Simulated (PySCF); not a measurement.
The PySCF input:
```python
from pyscf import gto, scf, dft
from pyscf.hessian import thermo

mol = gto.Mole()
mol.atom = '''
    N    -1.06140850    0.13169662    0.22418033
    C     0.18990318    0.34917913   -0.04757028
    O     1.10912494   -0.56058354   -0.22579245
    H    -1.44342299   -0.81519448    0.32476738
    H    -1.71427542    0.91099338    0.34809553
    H     0.57513933    1.37191832   -0.15036395
'''
mol.basis = '3-21g'
mol.charge = 1
mol.spin = 1
mol.verbose = 3
mol.build()

mf = dft.UKS(mol)
mf.xc = 'b3lyp'
mf.kernel()
hess = mf.Hessian().kernel()
freq = thermo.harmonic_analysis(mf.mol, hess)
thermo.dump_normal_mode(mf.mol, freq)
th = thermo.thermo(mf, freq['freq_au'], 298.15, 101325)
thermo.dump_thermo(mf.mol, th)
```

What does this run give for the number of basis functions, HOMO energy, zero-point energy, total energy, harmonic frequencies (imaginary ones negative), Mulliken (on the basis functions themselves) charges in atom order?


```yaml
number_of_basis_functions: 33
HOMO energy: -15.87 eV
zero_point_energy: 28.6 kcal/mol
total_energy: -168.5970 Eh
harmonic frequencies (imaginary ones negative): 491, 683, 888, 1015, 1067, 1171, 1354, 1603, 1715, 3049, 3424, 3516 cm⁻¹
Mulliken (on the basis functions themselves) charges in atom order: N1 -0.67, C2 0.51, O3 -0.10, H4 0.43, H5 0.43, H6 0.40
```

These values belong to the state on which the SCF converged, which isn't shown to be the lowest.
